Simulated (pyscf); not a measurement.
One insertion on the singlet surface with elements of a group swapped. ωB97M-D3(BJ)/def2-TZVP, kcal/mol, from the separated reactants. PySCF, gas phase, ωB97X-D3(BJ)/def2-SVP geometries.

```json
[
 {"step": "HO–Al [singlet] + HO–SiH₃ -> HO–AlH–O–SiH₃", "barrier": "(withheld)", "reaction energy": "(withheld)", "imaginary mode (i cm⁻¹)": "1588"},
 {"step": "HO–In [singlet] + HO–SiH₃ -> HO–InH–O–SiH₃", "barrier": "47.3", "reaction energy": "+3.7", "imaginary mode (i cm⁻¹)": "1349"}
]
```

Q: What belongs in the gaps?

A: 
- HO–Al [singlet] + HO–SiH₃ -> HO–AlH–O–SiH₃, barrier: 23.7
- HO–Al [singlet] + HO–SiH₃ -> HO–AlH–O–SiH₃, reaction energy: -51.1

Row 1: On the reactant side the descent ends in an adduct with a Al–O, O–Si contact, 13.0 kcal/mol under the separated species and 34.3 kcal/mol under the saddle at ωB97X-D3(BJ)/def2-TZVP. Row 2: On the reactant side the descent ends in an adduct with a In–O, O–Si contact (not fully relaxed), 19.2 kcal/mol under the separated species and 64.0 kcal/mol under the saddle at ωB97X-D3(BJ)/def2-TZVP. Each row is the saddle that its search found. Elements past Kr carry the def2 core potentials, without spin-orbit coupling.
